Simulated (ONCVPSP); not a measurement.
## revPBE ONCV dataset for chromium, scalar-relativistic all-electron reference.

Cr, optimised norm-conserving Vanderbilt (ONCV), made with ONCVPSP 4.0.1 (revPBE, scalar-relativistic). Core [Ne], reference 3s2 3p6 3d5 (charge +1). Waves: 3s: rc 1.00 bohr, ncon 4, nbas 7, qcut 8.3 1/bohr, 1 projector; 3p: rc 1.20 bohr, ncon 4, nbas 6, qcut 12.1 1/bohr, 2 projectors, debl 1.2 Ha; 3d: rc 1.35 bohr, ncon 4, nbas 8, qcut 10.3 1/bohr, 2 projectors, debl 2.5 Ha; f scattering state at 0.27 Ha: rc 1.10 bohr, ncon 3, nbas 7, qcut 11.5 1/bohr, 2 projectors, debl 2.7 Ha. Local part: polynomial inside 0.70 bohr (lpopt 1, dvloc0 3 Ha). Core correction: Teter function, fcfact 2.25, rcfact 1.7.

All-electron outer shells of the reference configuration (revPBE, scalar-relativistic, ld1.x):

```tsv
shell	level (eV)	outermost node (bohr)	outermost maximum (bohr)
3s	-80.97	0.36	0.78
3p	-52.42	0.33	0.80
3d	-9.76	–	0.85
```

Is a potential produced?

No. ONCVPSP 4.0.1 stopped with "test_data: must have ncon+3 <= nbas <= ncon+5, l= 1": the input breaks a rule of the program on the basis size: nbas must lie between ncon + 3 and ncon + 5.

The ONCVPSP run behind this lasted 0.01 s of wall time on one thread (processor not recorded).
